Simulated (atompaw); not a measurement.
What the settings do to the PAW (atompaw) potential of lanthanum

Base potential:

atompaw 4.2.0.5 input, output lines left out:

```
La 57
GGA-PBESOL scalarrelativistic loggrid 2001 logderivrange -5 5 251
6 6 5 4 0 0
6 0 1.75
6 1 0.25
5 2 1
4 3 0
0 0 0
c
c
c
c
v
v
c
c
c
v
v
c
c
v
v
3
3.00 2.60 2.15 1.85
n
n
y
0.3
n
y
0.65
n
custom polynom vanderbiltortho besselshape
4 -0.5 ultrasoft
2.90
3.00
3.00
3.00
2.45
3.00
1.30
1.30
```

Cutoffs, loose and tight: the cutoffs (Ry, on a coarse ladder) from which the occupation-weighted sum of valence levels, in a spherical-Bessel basis at the reference potential, stays within 10 and 1 mRy of its value at 400 Ry. They see the waves, projectors and local potential, not the compensation charge or the core. A dash means not determined.

For the base: The cutoffs count occupied waves only; the empty 4f level needs 70 Ry at the loose tolerance.

| change | outcome | cutoff, loose | cutoff, tight | bound ghosts |
| --- | --- | --- | --- | --- |
| base | generated | 12 Ry | 15 Ry | none |
| wave 5d (bound): rc 2.45 bohr becomes 5d (bound): rc 1.58 bohr | failed: atompaw: The overlap operator has at least one negative eigenvalue! | – | – | – |
| wave 5d (bound): rc 2.45 bohr becomes 5d (bound): rc 1.72 bohr | failed: atompaw: The overlap operator has at least one negative eigenvalue! | – | – | – |
| wave 5d (bound): rc 2.45 bohr becomes 5d (bound): rc 2.12 bohr | generated | 12 Ry | 15 Ry | none |
| wave 5d (bound): rc 2.45 bohr becomes 5d (bound): rc 2.28 bohr | generated | 12 Ry | 15 Ry | none |
| wave 5d (bound): rc 2.45 bohr becomes 5d (bound): rc 2.44 bohr | generated | 12 Ry | 15 Ry | none |
| wave 5d (bound): rc 2.45 bohr becomes 5d (bound): rc 2.58 bohr | generated | 10 Ry | 15 Ry | none |
| wave 5d (bound): rc 2.45 bohr becomes 5d (bound): rc 2.74 bohr | generated | 10 Ry | 15 Ry | none |
| wave 5d (bound): rc 2.45 bohr becomes 5d (bound): rc 2.92 bohr | generated | 10 Ry | 15 Ry | none |

(1) What comes out with this change to the base: wave 5d (bound): rc 2.45 bohr becomes 5d (bound): rc 1.92 bohr?

Results:

(1) outcome: generated; cutoff, loose: 10 Ry; cutoff, tight: 21 Ry; bound ghosts: none.

Timing: 10 timed runs behind this (2 unconverged or failed) lasted 15 to 17 s of wall time each (median 15 s), on one thread (processor not recorded).
